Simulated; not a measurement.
All-electron atom: Sg11+ in [Rn] 5f8 7p1 (not the ground configuration). All-electron calculation, Dirac Kohn-Sham, PBE, spin-unpolarised, spherical densities, finite nucleus; open shells fill j = l - 1/2 first; Fermi nuclear charge, rms radius 5.97 fm (estimated from 0.836 A^(1/3) + 0.57 fm). Program: a radial shooting solver on a logarithmic mesh with Libxc functionals.

Spin-orbit splittings of the eigenvalues, e(l+1/2) - e(l-1/2), with zeta = 2 splitting/(2l+1) and mean radii in bohr:

[
 {"shell": "2p", "occ.": "6", "splitting (eV)": "7970", "zeta (eV)": "5313", "<r> j=l-1/2": "0.03523", "<r> j=l+1/2": "0.04757"},
 {"shell": "3p", "occ.": "6", "splitting (eV)": "1902", "zeta (eV)": "1268", "<r> j=l-1/2": "0.1093", "<r> j=l+1/2": "0.1313"},
 {"shell": "3d", "occ.": "10", "splitting (eV)": "346.8", "zeta (eV)": "138.7", "<r> j=l-1/2": "0.1122", "<r> j=l+1/2": "0.1184"},
 {"shell": "4p", "occ.": "6", "splitting (eV)": "530.5", "zeta (eV)": "353.7", "<r> j=l-1/2": "0.2487", "<r> j=l+1/2": "0.2896"},
 {"shell": "4d", "occ.": "10", "splitting (eV)": "90.49", "zeta (eV)": "36.20", "<r> j=l-1/2": "0.2818", "<r> j=l+1/2": "0.2930"},
 {"shell": "4f", "occ.": "14", "splitting (eV)": "26.02", "zeta (eV)": "7.434", "<r> j=l-1/2": "0.2733", "<r> j=l+1/2": "0.2786"},
 {"shell": "5p", "occ.": "6", "splitting (eV)": "147.4", "zeta (eV)": "98.28", "<r> j=l-1/2": "0.5147", "<r> j=l+1/2": "0.5942"},
 {"shell": "5d", "occ.": "10", "splitting (eV)": "22.18", "zeta (eV)": "8.871", "<r> j=l-1/2": "0.6321", "<r> j=l+1/2": "0.6560"},
 {"shell": "5f", "occ.": "8", "splitting (eV)": "4.643", "zeta (eV)": "1.326", "<r> j=l-1/2": "0.7597", "<r> j=l+1/2": "0.7732"},
 {"shell": "6p", "occ.": "6", "splitting (eV)": "36.68", "zeta (eV)": "24.45", "<r> j=l-1/2": "1.055", "<r> j=l+1/2": "1.209"},
 {"shell": "7p", "occ.": "1", "splitting (eV)": "12.40", "zeta (eV)": "8.265", "<r> j=l-1/2": "1.954", "<r> j=l+1/2": "2.169"}
]

The calculation behind this took 0.21 s on one thread (processor not recorded).
